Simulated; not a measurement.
## Redistribution: C2H3Cl3 + CBr3F → CCl3F + C2H3Br3

Gas-phase species: C2H3Cl3 (1,1,1-trichloroethane) `CC(Cl)(Cl)Cl`, singlet; CBr3F (tribromofluoromethane) `FC(Br)(Br)Br`, singlet; CCl3F (trichlorofluoromethane) `FC(Cl)(Cl)Cl`, singlet; C2H3Br3 (1,1,1-tribromoethane) `CC(Br)(Br)Br`, singlet. The partners trade CH3 for F; both sit on C, so the bond types are kept.

Shapes, held fixed at every level: PBE0-D4/def2-TZVP. Programs: an electronic-structure code. The zero-point and thermal change to 298 K, harmonic and unscaled (PBE0-D4/def2-TZVP), is +0.1 kJ/mol.

(1) Estimate ΔH(298 K) of this reaction.

Results:

(1) The highest level, CCSD(T)/def2-TZVPP, gives ΔH(298 K) = -10.5 kJ/mol; the levels span -17.7 to -5.2. The column of differences is taken from that level and isn't an error. No measured value is set beside it here. Relativity is left out for Br. Outer-core shells of Br are correlated, in sets that cover them unevenly.

```json
{"level": "PBE-D4/def2-TZVPP", "kind": "GGA", "ΔH(298 K) (kJ/mol)": "-5.2", "less CCSD(T)/def2-TZVPP": "+5.3"}
{"level": "r2SCAN-D4/def2-TZVPP", "kind": "meta-GGA", "ΔH(298 K) (kJ/mol)": "-5.9", "less CCSD(T)/def2-TZVPP": "+4.6"}
{"level": "r2SCAN0-D4/def2-TZVPP", "kind": "global hybrid", "ΔH(298 K) (kJ/mol)": "-7.8", "less CCSD(T)/def2-TZVPP": "+2.7"}
{"level": "wB97M-V/def2-TZVPP", "kind": "range-separated hybrid", "ΔH(298 K) (kJ/mol)": "-7.6", "less CCSD(T)/def2-TZVPP": "+2.9"}
{"level": "B2PLYP/def2-TZVPP", "kind": "double hybrid", "ΔH(298 K) (kJ/mol)": "-7.0", "less CCSD(T)/def2-TZVPP": "+3.5"}
{"level": "MP2/def2-SVP", "kind": "perturbation theory", "ΔH(298 K) (kJ/mol)": "-17.7", "less CCSD(T)/def2-TZVPP": "-7.2"}
{"level": "CCSD/def2-TZVPP", "kind": "coupled cluster or CI", "ΔH(298 K) (kJ/mol)": "-10.7", "less CCSD(T)/def2-TZVPP": "-0.2"}
{"level": "CCSD(T)/def2-TZVPP", "kind": "coupled cluster or CI", "ΔH(298 K) (kJ/mol)": "-10.5", "less CCSD(T)/def2-TZVPP": "0.0"}
```

Cost: 32 timed runs behind this (inputs of 5 to 8 atoms) took 1.1 s to 3.2 min of wall time each (median 9.8 s), on 2 to 4 threads of various AMD EPYC, Arm Neoverse and Intel Xeon processors, plus one NVIDIA H100 GPU for 3 of the runs. Of these: PBE-D4/def2-TZVPP single point (4 runs), 1.7 to 9.5 s each on 2 to 4 threads; PBE0-D4/def2-TZVP vibrational analysis (4 runs), 34 s to 2 min each on 2 to 4 threads, plus one NVIDIA H100 GPU for one of the runs. The times give a sense of scale, and aren't a controlled comparison. The hosts and some GPUs were shared with other jobs. The program was a development build.
